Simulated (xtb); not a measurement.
[(1R,2S)-2-fluorocyclopropyl]methanol (C₄H₇FO), SMILES C1[C@@H]([C@H]1CO)F. All values are semi-empirical tight-binding results from xtb (GFN2-xTB unless named), good for trends rather than for accurate numbers. The structure is a stationary point at GFN2-xTB. Other conformers were not sampled.

Computed properties:
The orbital gap is 9.19 eV and the dipole moment comes out as 0.94 D. The zero-point energy comes out as 65.1 kcal/mol and the G − E(el) at 298.15 K (modified RRHO) comes out as 46.1 kcal/mol. The static polarisability (D4 model) is 51.7 bohr³ and the solvation energy, GFN2-xTB/ALPB(water) comes out as -5.9 kcal/mol. The solvation energy, GFN2-xTB/ALPB(dmf) is -7.8 kcal/mol.

### Question
Give the IR lines (harmonic; lines under 4 % of the strongest left out, lines within 3 cm⁻¹ merged). (The exact figures need the calculation; the answer reports its results.)

### Answer
ν (cm⁻¹): 59 (w), 173 (w), 261 (s), 344 (vs), 363 (m), 415 (w), 507 (m), 829 (m), 871 (w), 890 (w), 960 (s), 999 (m), 1051 (m), 1054 (s), 1067 (m), 1086 (w), 1102 (m), 1152 (s), 1188 (w), 1277 (m), 1304 (m), 1347 (m), 1392 (m), 1462 (m), 2866 (s), 2984 (m), 3041 (w), 3051 (m), 3102 (w), 3121 (m), 3547 (w) (against the strongest line: vs over 80 %, s over 45 %, m over 15 %, w over 4 %, vw less)
